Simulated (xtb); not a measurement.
xtb input (GFN2-xTB):

```bash
xtb mol.xyz --gfn 2 --sp --chrg 0 --uhf 1
```
mol.xyz:
```
5

O     -1.29736548     0.95437683     0.35818968
C     -0.86902835     0.07029536    -0.36861758
B      0.67256538    -0.14630227    -0.45264912
F      1.53000965    -0.76070056     0.29653957
H     -1.53981979    -0.47897051    -1.05942239
```

Output:

```
           -------------------------------------------------
          |                Calculation Setup                |
           -------------------------------------------------

           -------------------------------------------------
          |                 G F N 2 - x T B                 |
           -------------------------------------------------

        Reference                      10.1021/acs.jctc.8b01176
      * Hamiltonian:
        H0-scaling (s, p, d)           1.850000    2.230000    2.230000
        zeta-weighting                 0.500000
      * Dispersion:
        s8                             2.700000
        a1                             0.520000
        a2                             5.000000
        s9                             5.000000
      * Repulsion:
        kExp                           1.500000    1.000000
        rExp                           1.000000
      * Coulomb:
        alpha                          2.000000
        third order                    shell-resolved
        anisotropic                    true
        a3                             3.000000
        a5                             4.000000
        cn-shift                       1.200000
        cn-exp                         4.000000
        max-rad                        5.000000

          ...................................................
          :                      SETUP                      :
          :.................................................:
          :  # basis functions                  17          :
          :  # atomic orbitals                  17          :
          :  # shells                            9          :
          :  # electrons                        21          :
          :  max. iterations                   250          :
          :  Hamiltonian                  GFN2-xTB          :
          :  restarted?                      false          :
          :  GBSA solvation                  false          :
          :  PC potential                    false          :
          :  electronic temp.          300.0000000     K    :
          :  accuracy                    1.0000000          :
          :  -> integral cutoff          0.2500000E+02      :
          :  -> integral neglect         0.1000000E-07      :
          :  -> SCF convergence          0.1000000E-05 Eh   :
          :  -> wf. convergence          0.1000000E-03 e    :
          :  Broyden damping             0.4000000          :
          :  net charge                          0          :
          :  unpaired electrons                  1          :
          ...................................................

 iter      E             dE          RMSdq      gap      omega  full diag
   1    -12.5532617 -0.125533E+02  0.992E+00    2.16       0.0  T
   2    -12.4669356  0.863262E-01  0.846E+00    0.82       1.0  T
   3    -12.5941111 -0.127176E+00  0.510E+00    2.14       1.0  T
   4    -12.6716693 -0.775582E-01  0.135E+00    1.71       1.0  T
   5    -12.6753112 -0.364191E-02  0.105E+00    1.73       1.0  T
   6    -12.6787050 -0.339380E-02  0.302E-01    1.79       1.0  T
   7    -12.6786386  0.663448E-04  0.191E-01    1.80       1.0  T
   8    -12.6788260 -0.187358E-03  0.281E-02    1.79       1.6  T
   9    -12.6788223  0.368442E-05  0.269E-02    1.78       1.7  T
  10    -12.6788268 -0.447358E-05  0.929E-04    1.79      48.1  T
  11    -12.6788268  0.808105E-08  0.132E-03    1.79      33.9  T
  12    -12.6788268 -0.803961E-08  0.311E-04    1.79     143.7  T
  13    -12.6788268 -0.555779E-09  0.484E-05    1.79     924.6  T

   *** convergence criteria satisfied after 13 iterations ***

         #    Occupation            Energy/Eh            Energy/eV
      -------------------------------------------------------------
         1        2.0000           -0.8627090             -23.4755
       ...           ...                  ...                  ...
         5        2.0000           -0.5745702             -15.6349
         6        2.0000           -0.5703203             -15.5192
         7        2.0000           -0.5558019             -15.1241
         8        2.0000           -0.5341324             -14.5345
         9        2.0000           -0.5224481             -14.2165
        10        2.0000           -0.4098828             -11.1535
        11        1.0000           -0.3516186              -9.5680 (HOMO)
        12                         -0.2859741              -7.7818 (LUMO)
        13                         -0.2482399              -6.7550
        14                          0.0959639               2.6113
        15                          0.2474001               6.7321
        16                          0.5033959              13.6981
        17                          0.5261692              14.3178
      -------------------------------------------------------------
                  HL-Gap            0.0656445 Eh            1.7863 eV
             Fermi-level           -0.3501994 Eh           -9.5294 eV

 SCC (total)                   0 d,  0 h,  0 min,  0.002 sec
 SCC setup                      ...        0 min,  0.000 sec (  3.158%)
 Dispersion                     ...        0 min,  0.000 sec (  1.341%)
 classical contributions        ...        0 min,  0.000 sec (  0.535%)
 integral evaluation            ...        0 min,  0.000 sec ( 13.338%)
 iterations                     ...        0 min,  0.001 sec ( 53.867%)
 molecular gradient             ...        0 min,  0.001 sec ( 24.269%)
 printout                       ...        0 min,  0.000 sec (  3.166%)

         :::::::::::::::::::::::::::::::::::::::::::::::::::::
         ::                     SUMMARY                     ::
         :::::::::::::::::::::::::::::::::::::::::::::::::::::
         :: total energy             -12.598121652217 Eh    ::
         :: gradient norm              0.027719567377 Eh/a0 ::
         :: HOMO-LUMO gap              1.786276895048 eV    ::
         ::.................................................::
         :: SCC energy               -12.678826708352 Eh    ::
         :: -> isotropic ES            0.043762107625 Eh    ::
         :: -> anisotropic ES          0.001651431466 Eh    ::
         :: -> anisotropic XC         -0.002358942660 Eh    ::
         :: -> dispersion             -0.001658910018 Eh    ::
         :: repulsion energy           0.080705056135 Eh    ::
         :: add. restraining           0.000000000000 Eh    ::
         :: total charge              -0.000000000000 e     ::
         :::::::::::::::::::::::::::::::::::::::::::::::::::::

           -------------------------------------------------
          |                Property Printout                |
           -------------------------------------------------

    * Orbital Energies and Occupations

         #    Occupation            Energy/Eh            Energy/eV
      -------------------------------------------------------------
         1        2.0000           -0.8627090             -23.4755
         2        2.0000           -0.7148287             -19.4515
         3        2.0000           -0.6194355             -16.8557
         4        2.0000           -0.5904886             -16.0680
         5        2.0000           -0.5745702             -15.6349
         6        2.0000           -0.5703203             -15.5192
         7        2.0000           -0.5558019             -15.1241
         8        2.0000           -0.5341324             -14.5345
         9        2.0000           -0.5224481             -14.2165
        10        2.0000           -0.4098828             -11.1535
        11        1.0000           -0.3516186              -9.5680 (HOMO)
Note: The following floating-point exceptions are signalling: IEEE_DENORMAL
normal termination of xtb
        12                         -0.2859741              -7.7818 (LUMO)
        13                         -0.2482399              -6.7550
        14                          0.0959639               2.6113
        15                          0.2474001               6.7321
        16                          0.5033959              13.6981
        17                          0.5261692              14.3178
      -------------------------------------------------------------
                  HL-Gap            0.0656445 Eh            1.7863 eV
             Fermi-level           -0.3501994 Eh           -9.5294 eV

     #   Z          covCN         q      C6AA      α(0)
     1   8 O        0.856    -0.333    20.390     6.054
     2   6 C        2.679     0.109    25.582     8.277
     3   5 B        1.624     0.346    35.005    12.469
     4   9 F        0.722    -0.165    10.885     3.896
     5   1 H        0.922     0.044     2.401     2.423

 Mol. C6AA /au·bohr⁶  :        401.224173
 Mol. C8AA /au·bohr⁸  :      10462.896510
 Mol. α(0) /au        :         33.118861

Wiberg/Mayer (AO) data.
largest (>0.10) Wiberg bond orders for each atom

 ---------------------------------------------------------------------------
     #   Z sym  total        # sym  WBO       # sym  WBO       # sym  WBO
 ---------------------------------------------------------------------------
     1   8 O    2.088 --     2 C    1.760     3 B    0.252
     2   6 C    3.917 --     1 O    1.760     3 B    1.209     5 H    0.918
     3   5 B    2.784 --     4 F    1.294     2 C    1.209     1 O    0.252
     4   9 F    1.362 --     3 B    1.294
     5   1 H    0.998 --     2 C    0.918
 ---------------------------------------------------------------------------

Topologies differ in total number of bonds
Writing topology from bond orders to xtbtopo.mol

molecular dipole:
                 x           y           z       tot (Debye)
 q only:        0.474      -0.485      -0.777
   full:        0.588      -0.737      -0.711       3.002
molecular quadrupole (traceless):
                xx          xy          yy          xz          yz          zz
 q only:       -1.617       3.191      -0.419       0.433      -0.185       2.035
  q+dip:       -0.477       3.864      -0.966       1.425      -0.161       1.442
   full:       -1.677       4.149      -0.201       0.986       0.108       1.877

           -------------------------------------------------
          | TOTAL ENERGY              -12.598121652217 Eh   |
          | GRADIENT NORM               0.027719567377 Eh/α |
          | HOMO-LUMO GAP               1.786276895048 eV   |
           -------------------------------------------------

------------------------------------------------------------------------
------------------------------------------------------------------------
 total:
 SCF:
```
